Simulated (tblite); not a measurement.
Record of a relaxation.

Compound: C4H10FNSi.
Numbering: `[CH3:1][N:2]([SiH3:3])[CH2:4]/[CH:5]=[CH:6]\[F:7]` (hydrogens: H8, H9, H10 on C1; H11, H12, H13 on Si3; H14, H15 on C4; H16 on C5; H17 on C6)

Computed with GFN2-xTB (tblite), gas phase: L-BFGS steps from a force-field or distance-geometry start until the largest atomic force falls under 0.01 eV/Å. 11 of its 122 geometries are shown.

Step 0: E = -626.4541 eV, largest atomic force 3.099 eV/Å
```
atom  x, y, z in Å  |  force x, y, z in eV/Å
C1     -0.826    1.457   -0.025   -1.327   2.777   0.366
N2     -0.730    0.073   -0.089   -1.085  -1.271   0.439
Si3    -2.087   -0.920    0.316   -0.123  -0.479  -0.004
C4      0.465   -0.545   -0.519    0.241  -2.219  -0.056
C5      1.629   -0.410    0.418   -0.061   0.694  -1.046
C6      2.713    0.203   -0.040    0.283  -0.284   1.333
F7      2.865    0.718   -1.281   -0.012  -0.286   0.741
H8     -0.593    1.932    0.976    0.084  -0.585  -0.559
H9     -0.234    2.022   -0.760    0.056  -0.474   0.000
H10    -1.911    1.754   -0.218    1.179  -0.209   0.148
H11    -2.656   -1.446   -0.948   -0.060   0.119   0.133
H12    -1.595   -2.114    1.054   -0.072   0.321  -0.043
H13    -3.142   -0.240    1.109    0.463  -0.046  -0.259
H14     0.276   -1.667   -0.534   -0.046   0.933  -0.172
H15     0.733   -0.296   -1.557    0.055   0.355   0.261
H16     1.537   -0.807    1.429    0.161   0.312  -0.495
H17     3.548    0.299    0.659    0.265   0.342  -0.786
```

Step 12: E = -626.8973 eV, largest atomic force 0.308 eV/Å
```
atom  x, y, z in Å  |  force x, y, z in eV/Å
C1     -0.842    1.463   -0.016    0.061  -0.214  -0.015
N2     -0.793    0.017   -0.029    0.074  -0.042   0.031
Si3    -2.139   -1.003    0.298    0.134   0.196  -0.050
C4      0.441   -0.564   -0.516   -0.298   0.012  -0.077
C5      1.620   -0.367    0.390   -0.118   0.091  -0.083
C6      2.744    0.218    0.022   -0.078  -0.009   0.058
F7      2.929    0.710   -1.215   -0.001   0.012  -0.102
H8     -0.520    1.861    0.948    0.108   0.067   0.071
H9     -0.192    1.862   -0.794    0.047   0.050  -0.046
H10    -1.853    1.810   -0.205   -0.090  -0.003   0.003
H11    -2.759   -1.488   -0.946   -0.041  -0.047   0.038
H12    -1.623   -2.123    1.084   -0.035  -0.118   0.018
H13    -3.074   -0.199    1.071   -0.082   0.034   0.022
H14     0.253   -1.633   -0.607    0.111  -0.161  -0.040
H15     0.665   -0.181   -1.519    0.081   0.086   0.008
H16     1.518   -0.736    1.396    0.028   0.033   0.043
H17     3.619    0.365    0.631    0.100   0.012   0.121
```

Step 24: E = -626.9240 eV, largest atomic force 0.126 eV/Å
```
atom  x, y, z in Å  |  force x, y, z in eV/Å
C1     -0.811    1.432   -0.013   -0.018   0.069   0.014
N2     -0.790   -0.011   -0.032    0.015   0.001  -0.024
Si3    -2.150   -1.001    0.312   -0.025  -0.046   0.001
C4      0.437   -0.568   -0.542    0.114  -0.038  -0.037
C5      1.604   -0.347    0.379   -0.016   0.081   0.040
C6      2.736    0.239    0.034    0.010   0.008  -0.016
F7      2.958    0.698   -1.214   -0.008  -0.037   0.022
H8     -0.427    1.835    0.931    0.034  -0.036  -0.002
H9     -0.194    1.833   -0.822   -0.036  -0.033  -0.009
H10    -1.827    1.795   -0.152   -0.016   0.009   0.042
H11    -2.811   -1.509   -0.901   -0.004   0.011  -0.041
H12    -1.688   -2.161    1.083    0.012   0.047   0.013
H13    -3.091   -0.175    1.064    0.041   0.005   0.015
H14     0.306   -1.643   -0.680   -0.048  -0.068   0.050
H15     0.666   -0.138   -1.525    0.025   0.049  -0.048
H16     1.478   -0.671    1.401    0.008  -0.013  -0.027
H17     3.598    0.405    0.667   -0.087  -0.007   0.005
```

Step 36: E = -626.9435 eV, largest atomic force 0.074 eV/Å
```
atom  x, y, z in Å  |  force x, y, z in eV/Å
C1     -0.788    1.408   -0.012    0.008  -0.067   0.002
N2     -0.802   -0.032   -0.119    0.036  -0.058   0.002
Si3    -2.154   -1.004    0.298    0.004   0.006  -0.001
C4      0.446   -0.587   -0.586    0.029   0.007  -0.011
C5      1.570   -0.319    0.374    0.001   0.001  -0.011
C6      2.710    0.265    0.056   -0.008  -0.015   0.025
F7      3.004    0.644   -1.203   -0.036   0.009   0.026
H8     -0.256    1.737    0.887    0.032   0.037  -0.004
H9     -0.292    1.845   -0.881   -0.029   0.012  -0.019
H10    -1.809    1.776    0.033    0.001   0.050   0.014
H11    -2.842   -1.494   -0.909    0.015  -0.017   0.045
H12    -1.717   -2.147    1.111    0.025   0.013  -0.054
H13    -3.039   -0.145    1.084   -0.012  -0.013  -0.028
H14     0.332   -1.667   -0.711   -0.052   0.026   0.046
H15     0.706   -0.161   -1.565   -0.020   0.013  -0.020
H16     1.402   -0.601    1.402   -0.007   0.023  -0.012
H17     3.520    0.494    0.734    0.013  -0.027   0.002
```

Step 48: E = -626.9525 eV, largest atomic force 0.050 eV/Å
```
atom  x, y, z in Å  |  force x, y, z in eV/Å
C1     -0.775    1.415   -0.015   -0.004  -0.004  -0.006
N2     -0.804   -0.022   -0.123   -0.019   0.011   0.005
Si3    -2.147   -1.007    0.287   -0.008   0.006  -0.005
C4      0.439   -0.586   -0.589   -0.028  -0.003  -0.011
C5      1.552   -0.310    0.377    0.017  -0.041   0.003
C6      2.699    0.266    0.072    0.017  -0.010   0.006
F7      3.005    0.649   -1.182   -0.008  -0.006  -0.019
H8     -0.151    1.741    0.826    0.022   0.007  -0.011
H9     -0.365    1.857   -0.928   -0.031   0.004  -0.020
H10    -1.781    1.793    0.136   -0.013   0.013  -0.003
H11    -2.845   -1.527   -0.900    0.019   0.007  -0.012
H12    -1.663   -2.151    1.071   -0.018   0.019   0.007
H13    -3.044   -0.151    1.061   -0.006  -0.026   0.013
H14     0.306   -1.666   -0.685    0.025  -0.021  -0.004
H15     0.701   -0.185   -1.576   -0.021   0.039  -0.010
H16     1.361   -0.582    1.403    0.033  -0.010   0.036
H17     3.506    0.477    0.755    0.022   0.015   0.031
```

Step 60: E = -626.9609 eV, largest atomic force 0.067 eV/Å
```
atom  x, y, z in Å  |  force x, y, z in eV/Å
C1     -0.776    1.429   -0.037   -0.017   0.038   0.031
N2     -0.804   -0.009   -0.084    0.000  -0.004  -0.030
Si3    -2.152   -1.006    0.279   -0.005  -0.025   0.017
C4      0.432   -0.574   -0.571    0.041  -0.006   0.004
C5      1.556   -0.323    0.395    0.018  -0.034  -0.005
C6      2.704    0.252    0.093    0.011  -0.024  -0.008
F7      3.007    0.639   -1.161   -0.007   0.021   0.028
H8     -0.039    1.774    0.698   -0.005   0.041  -0.040
H9     -0.504    1.849   -1.014   -0.031  -0.039   0.045
H10    -1.752    1.813    0.247   -0.020  -0.021  -0.003
H11    -2.813   -1.536   -0.926    0.000   0.028  -0.006
H12    -1.654   -2.144    1.060   -0.006  -0.019   0.009
H13    -3.086   -0.202    1.061    0.023   0.039  -0.026
H14     0.296   -1.651   -0.695    0.024  -0.011   0.022
H15     0.687   -0.149   -1.551    0.005   0.017   0.010
H16     1.378   -0.614    1.419   -0.015   0.020  -0.018
H17     3.513    0.461    0.779   -0.016  -0.021  -0.028
```

Step 73: E = -626.9697 eV, largest atomic force 0.032 eV/Å
```
atom  x, y, z in Å  |  force x, y, z in eV/Å
C1     -0.809    1.433   -0.053   -0.014  -0.023   0.010
N2     -0.782   -0.008   -0.021   -0.010   0.002  -0.018
Si3    -2.143   -1.008    0.277   -0.005   0.029  -0.010
C4      0.445   -0.558   -0.546   -0.013   0.003  -0.001
C5      1.578   -0.345    0.414    0.002   0.006  -0.004
C6      2.726    0.228    0.110    0.015  -0.019  -0.005
F7      3.005    0.657   -1.136    0.030   0.008   0.000
H8      0.007    1.846    0.547    0.016  -0.004  -0.010
H9     -0.702    1.807   -1.078    0.001   0.005  -0.001
H10    -1.751    1.792    0.350   -0.019  -0.006   0.007
H11    -2.775   -1.500   -0.959   -0.020  -0.024   0.008
H12    -1.675   -2.157    1.061   -0.006   0.004  -0.023
H13    -3.081   -0.179    1.026   -0.020   0.003   0.016
H14     0.311   -1.633   -0.700   -0.005   0.003   0.018
H15     0.685   -0.103   -1.516    0.015   0.000   0.010
H16     1.402   -0.656    1.431    0.016  -0.008   0.001
H17     3.553    0.397    0.783    0.016   0.021   0.004
```

Step 85: E = -626.9716 eV, largest atomic force 0.016 eV/Å
```
atom  x, y, z in Å  |  force x, y, z in eV/Å
C1     -0.819    1.431   -0.059   -0.008  -0.006   0.006
N2     -0.782   -0.008   -0.018    0.001  -0.009   0.001
Si3    -2.151   -1.003    0.269    0.003  -0.004   0.000
C4      0.449   -0.555   -0.539    0.007  -0.001   0.004
C5      1.587   -0.342    0.417   -0.003   0.012   0.008
C6      2.740    0.224    0.115    0.002  -0.004  -0.001
F7      3.028    0.660   -1.126   -0.003  -0.004   0.004
H8      0.026    1.850    0.496    0.005   0.006  -0.005
H9     -0.768    1.803   -1.090    0.006   0.000  -0.001
H10    -1.742    1.787    0.391   -0.005   0.006   0.001
H11    -2.796   -1.502   -0.959   -0.001   0.015   0.005
H12    -1.681   -2.157    1.042   -0.003   0.001  -0.008
H13    -3.088   -0.175    1.024    0.005  -0.008   0.000
H14     0.316   -1.630   -0.689    0.007   0.001  -0.004
H15     0.692   -0.100   -1.508   -0.006  -0.009  -0.003
H16     1.418   -0.660    1.434   -0.002   0.003   0.000
H17     3.565    0.389    0.793   -0.004   0.000  -0.005
```

Step 97: E = -626.9730 eV, largest atomic force 0.036 eV/Å
```
atom  x, y, z in Å  |  force x, y, z in eV/Å
C1     -0.820    1.426   -0.067   -0.008  -0.021   0.011
N2     -0.781   -0.013   -0.010    0.000  -0.009   0.010
Si3    -2.159   -1.001    0.256   -0.007  -0.018   0.007
C4      0.453   -0.558   -0.527    0.018  -0.001   0.016
C5      1.588   -0.322    0.428    0.010   0.004   0.010
C6      2.747    0.229    0.120    0.006  -0.013  -0.013
F7      3.042    0.635   -1.131   -0.011  -0.008   0.014
H8      0.042    1.849    0.458    0.001   0.008  -0.011
H9     -0.801    1.788   -1.102    0.005   0.004   0.006
H10    -1.727    1.784    0.411   -0.027   0.024  -0.003
H11    -2.841   -1.438   -0.976    0.008   0.008   0.012
H12    -1.676   -2.184    0.975   -0.008  -0.008  -0.023
H13    -3.078   -0.208    1.069    0.020   0.015  -0.007
H14     0.335   -1.638   -0.652   -0.021   0.006  -0.026
H15     0.687   -0.119   -1.506    0.019  -0.015   0.008
H16     1.407   -0.620    1.449    0.029   0.021  -0.007
H17     3.574    0.400    0.794   -0.033   0.003  -0.004
```

Step 109: E = -626.9790 eV, largest atomic force 0.022 eV/Å
```
atom  x, y, z in Å  |  force x, y, z in eV/Å
C1     -0.833    1.403   -0.083    0.000  -0.016   0.000
N2     -0.772   -0.034    0.026    0.008  -0.008   0.005
Si3    -2.181   -0.996    0.228    0.000   0.002  -0.019
C4      0.470   -0.577   -0.473    0.006   0.005   0.004
C5      1.602   -0.266    0.464    0.008  -0.004   0.005
C6      2.769    0.241    0.117   -0.008  -0.003  -0.002
F7      3.081    0.529   -1.161   -0.002  -0.002  -0.002
H8      0.042    1.854    0.391    0.010   0.001   0.010
H9     -0.857    1.727   -1.130    0.000   0.008  -0.011
H10    -1.727    1.772    0.413   -0.018  -0.012   0.000
H11    -2.974   -1.200   -0.998   -0.005   0.008   0.016
H12    -1.703   -2.295    0.701    0.005   0.007   0.001
H13    -2.992   -0.300    1.226   -0.013   0.006  -0.005
H14     0.368   -1.663   -0.551    0.012   0.006   0.010
H15     0.696   -0.185   -1.473    0.003   0.006   0.000
H16     1.417   -0.465    1.508   -0.005  -0.005   0.003
H17     3.587    0.467    0.786   -0.002   0.001  -0.014
```

Step 121: E = -626.9799 eV, largest atomic force 0.008 eV/Å
```
atom  x, y, z in Å  |  force x, y, z in eV/Å
C1     -0.834    1.396   -0.081   -0.002  -0.002  -0.001
N2     -0.771   -0.040    0.029    0.002   0.001   0.002
Si3    -2.186   -0.994    0.224    0.000   0.008   0.002
C4      0.475   -0.581   -0.464   -0.002   0.003  -0.001
C5      1.606   -0.259    0.470    0.000  -0.002  -0.003
C6      2.772    0.244    0.110   -0.005   0.001  -0.002
F7      3.075    0.514   -1.174    0.001   0.002  -0.003
H8      0.021    1.853    0.425    0.003  -0.003   0.003
H9     -0.822    1.721   -1.129    0.002   0.003  -0.003
H10    -1.749    1.759    0.381   -0.002   0.000   0.002
H11    -3.001   -1.162   -0.992    0.001  -0.003  -0.006
H12    -1.705   -2.302    0.666   -0.005  -0.006   0.002
H13    -2.985   -0.310    1.241   -0.001  -0.002   0.000
H14     0.380   -1.667   -0.534    0.002   0.005   0.006
H15     0.700   -0.193   -1.466    0.002  -0.003  -0.002
H16     1.423   -0.447    1.516    0.006   0.004   0.004
H17     3.595    0.480    0.768   -0.001  -0.004   0.000
```

Question: Summarise the path.

Answer: The energy falls by 50.73 kJ/mol from step 0 to step 121; nine tenths of that is first reached at step 26. It falls at every step. The largest force goes from 3.099 to 0.008 eV/Å. Among the bonds C1–H10 changes most, from 1.142 to 1.087 Å; the atoms move by 0.386 Å rms after alignment.

Question: Follow the three bonds and two angles with the largest change from start to end.

Answer: 
```
step  E above end (kJ/mol)  largest force (eV/Å)  C1–H10 (Å)  C1–N2 (Å)  C4–H14 (Å)  C5–C6–H17 (°)  N2–Si3–H13 (°)
   0                 50.73                 3.099       1.142      1.389       1.138          116.3           114.8
   5                 14.64                 0.319       1.090      1.447       1.098          127.2           110.5
  11                  8.80                 0.274       1.086      1.448       1.091          127.1           106.6
  16                  6.39                 0.139       1.089      1.442       1.093          126.0           105.9
  21                  5.74                 0.090       1.088      1.447       1.094          126.2           106.3
  26                  5.03                 0.116       1.088      1.444       1.093          126.9           107.1
  32                  3.90                 0.089       1.087      1.443       1.092          126.4           106.6
  37                  3.42                 0.074       1.087      1.444       1.094          126.0           105.8
  42                  2.99                 0.082       1.087      1.441       1.093          126.4           105.7
  47                  2.68                 0.057       1.086      1.442       1.093          126.1           105.6
  53                  2.31                 0.063       1.087      1.443       1.094          126.0           106.3
  58                  1.97                 0.076       1.085      1.441       1.092          126.2           107.3
  63                  1.54                 0.108       1.085      1.441       1.093          126.1           107.2
  68                  1.20                 0.079       1.087      1.438       1.092          126.5           106.8
  74                  0.93                 0.033       1.086      1.441       1.093          126.3           105.4
  79                  0.82                 0.020       1.087      1.441       1.093          126.2           105.6
  84                  0.80                 0.017       1.086      1.441       1.093          126.2           105.5
  89                  0.78                 0.012       1.086      1.441       1.093          126.0           105.7
  95                  0.72                 0.028       1.086      1.441       1.093          126.2           106.0
 100                  0.47                 0.085       1.086      1.441       1.094          126.3           105.8
 105                  0.16                 0.049       1.086      1.442       1.093          126.0           105.6
 110                  0.07                 0.025       1.086      1.442       1.093          126.0           105.5
 116                  0.01                 0.015       1.087      1.441       1.093          126.0           105.8
 121                  0.00                 0.008       1.087      1.442       1.093          126.2           105.6
```

The cost below is that of the whole relaxation. The run took 1.2 s on an Arm Neoverse N1 with one thread (shared host).
